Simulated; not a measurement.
Relaxation of Al(PMe2H)Cl3 (C2H7AlCl3P) with RKS PBE-D4/def2-SVP.

```sh
$ dft run in.yaml --threads 4 --pin off --events-out ev --progress --plain --max-ram 4787MiB
```

```yaml
crystal:
  periodic: [false, false, false]
  atoms:
    - {symbol: Al, position_ang: [-0.649560, -0.018720, -2.232070]}
    - {symbol: P, position_ang: [-0.476030, -0.030090, 0.294980]}
    - {symbol: C, position_ang: [0.508060, -1.416330, 0.959070]}
    - {symbol: C, position_ang: [0.364280, 1.446210, 0.961350]}
    - {symbol: H, position_ang: [-1.580590, -0.086860, 1.140600]}
    - {symbol: H, position_ang: [-0.001590, -2.353420, 0.743660]}
    - {symbol: H, position_ang: [0.656060, -1.313740, 2.032720]}
    - {symbol: H, position_ang: [1.473420, -1.424650, 0.453060]}
    - {symbol: H, position_ang: [1.321520, 1.554610, 0.452080]}
    - {symbol: H, position_ang: [-0.239150, 2.327220, 0.751140]}
    - {symbol: H, position_ang: [0.526650, 1.356020, 2.034090]}
    - {symbol: Cl, position_ang: [1.384440, 0.012870, -2.549040]}
    - {symbol: Cl, position_ang: [-1.665400, 1.740900, -2.501980]}
    - {symbol: Cl, position_ang: [-1.622110, -1.794010, -2.539650]}
basis:
  gaussian: {orbitals: def2-SVP}
hamiltonian: {xc: pbe, dispersion: d4}
scf: {lower_state_search: "off"}
output: {orbitals: {seedname: orbitals}}
relax: {f_tol: 0.02, max_steps: 100}
```

Hardware: 4 threads of Intel Xeon on a shared host. Wall time 13 s.

Positions (Å) and forces (eV/Å) at steps 1, 2, 3, 4, 6 of 6:

```xyz
14
step=1 energy=-55603.9435 eV
Al   -0.650   -0.019   -2.232   -0.029    0.007    1.243
P    -0.476   -0.030    0.295    0.535    0.029   -0.611
C     0.508   -1.416    0.959   -0.127    0.197   -0.208
C     0.364    1.446    0.961   -0.114   -0.200   -0.191
H    -1.581   -0.087    1.141   -0.857   -0.041    0.305
H    -0.002   -2.353    0.744   -0.286   -0.568   -0.146
H     0.656   -1.314    2.033    0.086    0.036    0.617
H     1.473   -1.425    0.453    0.527   -0.020   -0.300
H     1.322    1.555    0.452    0.533    0.075   -0.304
H    -0.239    2.327    0.751   -0.340    0.531   -0.148
H     0.527    1.356    2.034    0.093   -0.030    0.615
Cl    1.384    0.013   -2.549    1.445    0.025   -0.257
Cl   -1.665    1.741   -2.502   -0.743    1.279   -0.290
Cl   -1.622   -1.794   -2.540   -0.723   -1.319   -0.327
14
step=2 energy=-55604.2323 eV
Al   -0.670   -0.022   -2.132   -0.088   -0.017    0.283
P    -0.443   -0.027    0.323    0.006   -0.006   -0.352
C     0.523   -1.456    0.947   -0.048    0.105    0.047
C     0.377    1.488    0.953   -0.036   -0.096    0.050
H    -1.646   -0.088    1.079   -0.111   -0.005    0.089
H     0.006   -2.392    0.675   -0.094   -0.077   -0.062
H     0.654   -1.404    2.042    0.024   -0.017    0.123
H     1.508   -1.448    0.451    0.119    0.029   -0.104
H     1.358    1.580    0.458    0.122   -0.016   -0.100
H    -0.231    2.369    0.682   -0.095    0.061   -0.065
H     0.511    1.447    2.048    0.022    0.016    0.117
Cl    1.438    0.013   -2.487    0.152    0.004   -0.048
Cl   -1.717    1.800   -2.497    0.006   -0.024    0.007
Cl   -1.670   -1.862   -2.542    0.021    0.043    0.015
14
step=3 energy=-55604.2418 eV
Al   -0.631   -0.018   -2.071   -0.096   -0.010   -0.131
P    -0.475   -0.030    0.330    0.159    0.009    0.135
C     0.510   -1.457    0.927   -0.008   -0.008    0.065
C     0.364    1.487    0.931   -0.010    0.011    0.074
H    -1.673   -0.090    1.108    0.003    0.001   -0.049
H    -0.019   -2.390    0.651    0.001    0.005   -0.008
H     0.672   -1.422    2.023   -0.004   -0.011   -0.036
H     1.483   -1.440    0.396   -0.028    0.016   -0.007
H     1.337    1.564    0.406   -0.022   -0.020   -0.008
H    -0.253    2.363    0.649    0.004   -0.007   -0.009
H     0.522    1.469    2.027   -0.002    0.011   -0.035
Cl    1.484    0.019   -2.451   -0.035    0.003    0.037
Cl   -1.687    1.800   -2.441    0.017   -0.004   -0.014
Cl   -1.634   -1.856   -2.484    0.020    0.005   -0.016
14
step=4 energy=-55604.2458 eV
Al   -0.651   -0.020   -2.083   -0.035   -0.003   -0.022
P    -0.458   -0.028    0.330    0.016   -0.001    0.047
C     0.516   -1.459    0.935   -0.004    0.008    0.013
C     0.370    1.491    0.940   -0.001   -0.006    0.014
H    -1.666   -0.089    1.091    0.004    0.001   -0.001
H    -0.012   -2.389    0.646    0.002    0.007   -0.004
H     0.667   -1.431    2.031   -0.003   -0.002   -0.019
H     1.493   -1.439    0.412   -0.009   -0.001   -0.003
H     1.348    1.565    0.425   -0.008   -0.001   -0.003
H    -0.244    2.364    0.646    0.004   -0.007   -0.005
H     0.516    1.477    2.038   -0.003    0.001   -0.019
Cl    1.466    0.019   -2.449    0.014    0.003    0.000
Cl   -1.700    1.800   -2.459    0.008   -0.014    0.001
Cl   -1.646   -1.860   -2.502    0.013    0.015    0.002
14
step=6 energy=-55604.2462 eV
Al   -0.653   -0.019   -2.077    0.004    0.000    0.011
P    -0.461   -0.024    0.338   -0.008    0.001   -0.008
C     0.507   -1.463    0.931    0.008   -0.014    0.000
C     0.377    1.491    0.937    0.007    0.013    0.000
H    -1.664   -0.079    1.107   -0.003    0.001    0.005
H    -0.028   -2.386    0.634    0.000    0.000    0.004
H     0.663   -1.446    2.026   -0.001    0.000    0.000
H     1.481   -1.444    0.403   -0.004    0.003    0.001
H     1.352    1.558    0.415   -0.003   -0.004    0.001
H    -0.234    2.365    0.636    0.000    0.001    0.005
H     0.527    1.487    2.033    0.000    0.000    0.001
Cl    1.469    0.046   -2.421   -0.002    0.001   -0.009
Cl   -1.720    1.787   -2.464    0.000    0.001   -0.006
Cl   -1.616   -1.873   -2.498    0.000   -0.003   -0.006
```
